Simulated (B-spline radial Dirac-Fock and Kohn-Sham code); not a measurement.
Compton profile of Mt³²⁺

System: Mt³²⁺ in the configuration 1s2 2s2 2p6 3s2 3p6 3d10 4s2 4p6 4d10 4f14 5s2 5p6 5d9 (predicted ground configuration).

These are calculated numbers from a radial B-spline solver; the model is the impulse approximation on Dirac-Fock densities. pz is in atomic units of momentum; subshell profiles are per electron, for a selection of subshells; open shells are spread over both j values by their weights.

```
 pz   J total  J 1s1/2   J 4s1/2   J 4d5/2   J 5d5/2
  0     3.800  0.00550    0.0852    0.0462    0.0896
0.4     3.791  0.00550    0.0846    0.0462    0.0896
0.5     3.787  0.00550    0.0843    0.0462    0.0896
0.6     3.781  0.00550    0.0840    0.0462    0.0896
0.8     3.766  0.00550    0.0830    0.0462    0.0896
  1     3.746  0.00550    0.0818    0.0462    0.0896
1.2     3.722  0.00550    0.0804    0.0462    0.0895
1.4     3.692  0.00550    0.0787    0.0462    0.0894
1.6     3.657  0.00550    0.0768    0.0462    0.0892
1.8     3.616  0.00550    0.0748    0.0462    0.0889
  2     3.568  0.00549    0.0725    0.0462    0.0884
2.5     3.423  0.00549    0.0663    0.0461    0.0858
  3     3.242  0.00549    0.0595    0.0460    0.0809
  4     2.809  0.00548    0.0453    0.0454    0.0634
  5     2.380  0.00548    0.0324    0.0438    0.0407
  7     1.790  0.00545    0.0156    0.0368    0.0115
 10     1.280  0.00541   0.00960    0.0205   0.00675
 15    0.6858  0.00530   0.00752   0.00434   0.00243
 20    0.4026  0.00515   0.00272   0.00219  0.000638
 30    0.1717  0.00477  0.000945   0.00158  0.000475
 40   0.08611  0.00430  0.000653  0.000605  0.000195
 60   0.02940  0.00330  8.36e-05  6.63e-05  2.18e-05
100  0.007612  0.00173  2.70e-05  1.68e-06    < 1e-6
```

J(0) = 3.800. The 5d5/2 subshell gives the largest part, 13 %.

Mean momentum ⟨p⟩ by subshell (a.u.): 1s1/2 163, 2s1/2 57.5, 2p1/2 73.4, 2p3/2 50.6, 3s1/2 27.1, 3p1/2 32.2, 3p3/2 25.5, 3d3/2 30.5, 3d5/2 28.9, 4s1/2 14.7, 4p1/2 16.6, 4p3/2 13.9, 4d3/2 15.8, 4d5/2 15.1, 4f5/2 16.9, 4f7/2 16.6, 5s1/2 8.27, 5p1/2 9.01, 5p3/2 7.93, 5d3/2 8.58, 5d5/2 8.31.
